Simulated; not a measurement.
Results of a calculation; reference values are marked as such.
Ionisation ladder of astatine, from At I to At XXII. Each ion is in the ground configuration listed by NIST, and IE = E(next ion) - E(this ion). Level of theory: scalar-relativistic Kohn-Sham, BLYP, spin-polarised, spherical densities, finite nucleus; open shells are filled with parallel spins first (spin-orbit coupling, left out, can overturn this in heavy ions); Fermi nuclear charge, rms radius 5.5391 fm (a radial shooting solver on a logarithmic mesh with Libxc functionals).

| species | configuration | E (hartree) | IE, Delta-SCF (eV) | -e(HOMO) (eV) | HOMO | <r> HOMO (bohr) | IE, NIST (eV) | kind | error (eV) |
|---|---|---|---|---|---|---|---|---|---|
| At I | [Hg] 6p5 | -22861.0576 | 9.888 | 6.246 | 6p down | 2.66 | 9.318 | exp. | +0.571 |
| At II | [Hg] 6p4 | -22860.6942 | 17.712 | 13.682 | 6p down | 2.50 | 17.88 | semi-emp. | -0.168 |
| At III | [Hg] 6p3 | -22860.0433 | 28.233 | 23.695 | 6p up | 2.35 | 26.58 | semi-emp. | +1.653 |
| At IV | [Hg] 6p2 | -22859.0058 | 37.641 | 32.883 | 6p up | 2.26 | 39.650 | semi-emp. | -2.009 |
| At V | [Hg] 6p1 | -22857.6225 | 47.413 | 42.500 | 6p up | 2.18 | 50.390 | semi-emp. | -2.977 |
| At VI | [Hg] | -22855.8801 | 74.915 | 68.954 | 6s | 1.78 | 72 | theory | +2.915 |
| At VII | [Xe] 4f14 5d10 6s1 | -22853.1270 | 88.259 | 82.064 | 6s up | 1.74 | 85 | theory | +3.159 |
| At VIII | [Xe] 4f14 5d10 | -22849.8835 | 132.49 | 122.98 | 5d | 1.08 | 130 | theory | +2.4 |
| At IX | [Xe] 4f14 5d9 | -22845.0145 | 152.01 | 142.23 | 5d down | 1.06 | 149 | theory | +3.0 |
| At X | [Xe] 4f14 5d8 | -22839.4282 | 172.05 | 162.03 | 5d down | 1.04 | 169 | theory | +3.0 |
| At XI | [Xe] 4f14 5d7 | -22833.1056 | 192.56 | 182.32 | 5d down | 1.03 | 192 | theory | +0.5 |
| At XII | [Xe] 4f14 5d6 | -22826.0290 | 213.54 | 203.08 | 5d down | 1.01 | 212 | theory | +1.5 |
| At XIII | [Xe] 4f14 5d5 | -22818.1814 | 240.83 | 229.85 | 5d up | 0.991 | 236 | theory | +4.8 |
| At XIV | [Xe] 4f14 5d4 | -22809.3312 | 263.27 | 252.11 | 5d up | 0.976 | 263 | theory | +0.3 |
| At XV | [Xe] 4f14 5d3 | -22799.6561 | 286.11 | 274.77 | 5d up | 0.962 | 287 | theory | -0.9 |
| At XVI | [Xe] 4f14 5d2 | -22789.1416 | 309.30 | 297.80 | 5d up | 0.949 | 311 | theory | -1.7 |
| At XVII | [Xe] 4f14 5d1 | -22777.7751 | 332.75 | 321.15 | 5d up | 0.936 | 335 | theory | -2.2 |
| At XVIII | [Xe] 4f14 | -22765.5467 | 449.07 | 436.12 | 5p | 0.822 | 452 | theory | -2.9 |
| At XIX | [Kr] 4d10 4f14 5s2 5p5 | -22749.0435 | 475.68 | 462.68 | 5p down | 0.814 | 481 | theory | -5.3 |
| At XX | [Kr] 4d10 4f14 5s2 5p4 | -22731.5626 | 502.43 | 489.36 | 5p down | 0.807 | 510 | theory | -7.6 |
| At XXI | [Kr] 4d10 4f14 5s2 5p3 | -22713.0986 | 535.69 | 522.16 | 5p up | 0.799 | 540 | theory | -4.3 |
| At XXII | [Kr] 4d10 4f14 5s2 5p2 | -22693.4125 | 563.52 | 549.96 | 5p up | 0.792 | 600 | theory | -36.5 |

Reference values: NIST Atomic Spectra Database (exp. = measured, semi-emp. = semi-empirical, theory = theoretical value adopted there). Errors are taken from the NIST values before rounding. The ionisation energy per charge of the ion left behind rises most, in proportion, at At VI ([Hg]), from 9.483 to 12.486 eV. Against the entries that are not theoretical the mean signed error is +0.1 % and the largest +6.2 %. Open shells are spherical and high-spin; term and fine-structure splittings are not resolved. Spin-orbit splitting is averaged out at the scalar-relativistic level.

Cost: 23 timed runs behind this needed 0.26 to 3.5 s of wall time each (median 0.28 s), on one thread (processor not recorded).
